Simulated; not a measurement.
C8H16 can be A, `CC1(C)CCCCC1`, or B, `C[C@@H]1CCC[C@@H](C)C1`.

Gas-phase electronic energies from the program, PBE0-D4/def2-TZVP geometries. CCSD(T)/CBS adds triple-zeta CCSD(T) − MP2 to the extrapolated MP2 energy (def2 sets, frozen cores). Functionals use def2-TZVPP. B3LYP here is the variant with VWN-RPA as its local correlation; programs differ in this.

Which is lower in electronic energy at CCSD(T)/CBS, and by how much? (An estimate is asked.)

The calculation gave: A, by 0.9 kcal/mol.

Give E(B) − E(A) in kcal/mol with PBE0-D4, r2SCAN-D4, MP2/def2-TZVPP, BLYP-D4, B3LYP, ωB97M-V, CCSD(T)/def2-TZVPP. (Best estimate.)

The calculation gave: PBE0-D4 0.5, r2SCAN-D4 0.7, MP2/def2-TZVPP 1.5, BLYP-D4 0.5, B3LYP -0.3, ωB97M-V 0.9, CCSD(T)/def2-TZVPP 1.0. The order is the other way round with B3LYP.

Largest T1 diagnostic: 0.009.

The D4 term adds +0.8 kcal/mol with B3LYP and +0.4 kcal/mol with PBE0; it sums over pairs of atoms, weighted by their polarisabilities, and B3LYP, whose exchange is more repulsive, gets the larger term. Leaving LDA and LC-ωPBE aside and taking each functional with its dispersion term where it has one, the values, not all of them listed here, spread over 0.5 kcal/mol, from B2PLYP to B97M-V. LDA lies +1.2 kcal/mol from PBE without D4.

Wall times of runs on species here (24 atoms): r2SCAN-D4/def2-TZVPP single point (2 runs), 10 to 15 s each; PBE0-D4/def2-TZVP relaxation (2 runs), 35 to 37 s each. They ran on one NVIDIA H100 GPU, with 4 to 5 threads of AMD EPYC 7R13. The hosts and some GPUs were shared, and the program was a development build.
